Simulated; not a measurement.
Se+, configuration [Ar] 3d9 4s2 4p3 4f1 (not the ground configuration).

All-electron calculation, Dirac Kohn-Sham, LDA (Slater exchange, VWN5 correlation), spin-unpolarised, spherical densities, finite nucleus; open shells fill j = l - 1/2 first; Fermi nuclear charge, rms radius 4.14 fm. Program: a radial shooting solver on a logarithmic mesh with Libxc functionals.

Energy parts (eV):
| part | energy |
|---|---|
| total | -65957.736 |
| kinetic | 67521.732 |
| electron-nucleus | -158398.290 |
| Hartree | 27188.889 |
| exchange-correlation | -2270.067 |

Orbitals (lengths in bohr, moments of r in powers of bohr; r(max) is where P^2 peaks):
orbital  occ.  eigenvalue (eV)   <1/r>   r(max)     <r^2>  small-component weight
1s1/2       2        -12513.68   34.51  0.02884  0.002623                1.51e-02
2s1/2       2        -1639.636   7.672   0.1648   0.04535                2.97e-03
2p1/2       2        -1475.940   7.645   0.1296   0.03492                2.97e-03
2p3/2       4        -1434.277   7.409   0.1327   0.03638                2.90e-03
3s1/2       2        -244.6114   2.518   0.5011    0.3744                7.18e-04
3p1/2       2        -188.5194   2.405   0.4922    0.3892                6.70e-04
3p3/2       4        -182.4883   2.349   0.5007    0.4029                6.52e-04
3d3/2       4         -85.3764   2.095   0.4436    0.4533                5.38e-04
3d5/2       5         -84.4261   2.080   0.4462    0.4590                5.33e-04
4s1/2       2         -37.3470  0.8225    1.420     2.996                1.24e-04
4p1/2       2         -24.7498  0.7065    1.593     4.004                9.46e-05
4p3/2       1         -24.1437  0.6937    1.620     4.131                9.21e-05
5s1/2       0          -8.9289  0.3089    3.770     20.23                2.48e-05
4d3/2       0          -8.3379  0.4267    2.422     11.06                3.84e-05
4d5/2       0          -8.2977  0.4247    2.433     11.16                3.81e-05
4f5/2       1          -2.4948  0.1352    7.704     80.51                3.94e-06
4f7/2       0          -2.4947  0.1352    7.704     80.51                3.94e-06

The highest occupied level is 4f5/2 at -2.495 eV. The configuration is held as typed, so some empty levels lie below it. The density falls to 0.001 e/bohr^3 at r = 3.67 bohr. Summed over all electrons, <r^2> = 106.2 bohr^2, which gives a Langevin (diamagnetic) susceptibility term of -84.1 x 10^-6 cm^3/mol.

The run behind this took 0.13 s (wall time) on one thread (processor not recorded).
